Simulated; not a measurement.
Values are calculated unless marked as measured or tabulated.
All-electron atom: At II in [Xe] 4f13 5d9 6s2 6p6 (not the ground configuration).

Level of theory: scalar-relativistic Kohn-Sham, BLYP, spin-polarised, spherical densities, finite nucleus; open shells are filled with parallel spins first (spin-orbit coupling, left out, can overturn this in heavy ions); Fermi nuclear charge, rms radius 5.5391 fm (a radial shooting solver on a logarithmic mesh with Libxc functionals).

Energy parts (eV):
total: -621830.64
kinetic: 709986.82
electron-nucleus: -1554982.40
Hartree: 234325.20
exchange-correlation: -11160.26

Orbitals (lengths in bohr, moments of r in powers of bohr; <r^-3> diverges for s and p1/2; r(90%) holds 90 % of the orbital's charge):
1s up: occ. 1; eigenvalue (eV) -95905.04; r(90%) 0.0281; <r^2> 0.0003253
1s down: occ. 1; eigenvalue (eV) -95905.04; r(90%) 0.0281; <r^2> 0.0003253
2s up: occ. 1; eigenvalue (eV) -17422.89; r(90%) 0.100; <r^2> 0.004911
2s down: occ. 1; eigenvalue (eV) -17422.70; r(90%) 0.100; <r^2> 0.004911
2p up: occ. 3; eigenvalue (eV) -14831.22; r(90%) 0.0961; <r^2> 0.004237; <r^-3> 34180
2p down: occ. 3; eigenvalue (eV) -14831.06; r(90%) 0.0961; <r^2> 0.004236; <r^-3> 34180
3s up: occ. 1; eigenvalue (eV) -4284.745; r(90%) 0.243; <r^2> 0.03151
3s down: occ. 1; eigenvalue (eV) -4283.731; r(90%) 0.243; <r^2> 0.03151
3p up: occ. 3; eigenvalue (eV) -3549.114; r(90%) 0.252; <r^2> 0.03294; <r^-3> 8037
3p down: occ. 3; eigenvalue (eV) -3548.062; r(90%) 0.252; <r^2> 0.03293; <r^-3> 8040
3d up: occ. 5; eigenvalue (eV) -2831.144; r(90%) 0.237; <r^2> 0.02731; <r^-3> 952.3
3d down: occ. 5; eigenvalue (eV) -2830.274; r(90%) 0.237; <r^2> 0.02730; <r^-3> 952.6
4s up: occ. 1; eigenvalue (eV) -1038.526; r(90%) 0.519; <r^2> 0.1481
4s down: occ. 1; eigenvalue (eV) -1036.871; r(90%) 0.519; <r^2> 0.1482
4p up: occ. 3; eigenvalue (eV) -796.5574; r(90%) 0.560; <r^2> 0.1700; <r^-3> 2037
4p down: occ. 3; eigenvalue (eV) -794.9930; r(90%) 0.560; <r^2> 0.1701; <r^-3> 2035
4d up: occ. 5; eigenvalue (eV) -527.0571; r(90%) 0.599; <r^2> 0.1879; <r^-3> 216.6
4d down: occ. 5; eigenvalue (eV) -525.5139; r(90%) 0.599; <r^2> 0.1881; <r^-3> 216.4
4f up: occ. 7; eigenvalue (eV) -232.9817; r(90%) 0.644; <r^2> 0.2001; <r^-3> 46.15
4f down: occ. 6; eigenvalue (eV) -231.3364; r(90%) 0.645; <r^2> 0.2004; <r^-3> 46.10
5s up: occ. 1; eigenvalue (eV) -213.3071; r(90%) 1.10; <r^2> 0.6742
5s down: occ. 1; eigenvalue (eV) -212.1201; r(90%) 1.10; <r^2> 0.6746
5p up: occ. 3; eigenvalue (eV) -141.5565; r(90%) 1.25; <r^2> 0.8592; <r^-3> 434.6
5p down: occ. 3; eigenvalue (eV) -140.4001; r(90%) 1.25; <r^2> 0.8607; <r^-3> 434.1
5d up: occ. 5; eigenvalue (eV) -60.7985; r(90%) 1.57; <r^2> 1.294; <r^-3> 35.01
5d down: occ. 4; eigenvalue (eV) -59.7770; r(90%) 1.57; <r^2> 1.303; <r^-3> 34.81
6s up: occ. 1; eigenvalue (eV) -32.4201; r(90%) 2.59; <r^2> 3.662
6s down: occ. 1; eigenvalue (eV) -32.0802; r(90%) 2.60; <r^2> 3.697
6p up: occ. 3; eigenvalue (eV) -17.0089; r(90%) 3.34; <r^2> 5.908; <r^-3> 57.24
6p down: occ. 3; eigenvalue (eV) -16.8518; r(90%) 3.36; <r^2> 5.971; <r^-3> 56.23

The highest occupied level is 6p down at -16.852 eV. The electron density at the nucleus is 3.809e+06 e/bohr^3 (large components only). Summed over all electrons, <r^2> = 67.56 bohr^2, which gives a Langevin (diamagnetic) susceptibility term of -53.5 x 10^-6 cm^3/mol. The spin density at the nucleus is 0.61 e/bohr^3 (1s -0.22, 2s -3.63, 3s -16.08, 4s 10.37, 5s 0.73, 6s 9.44). Spin moment in Bohr magnetons: 2.

The calculation behind this took 0.38 s of wall time on one thread (processor not recorded).
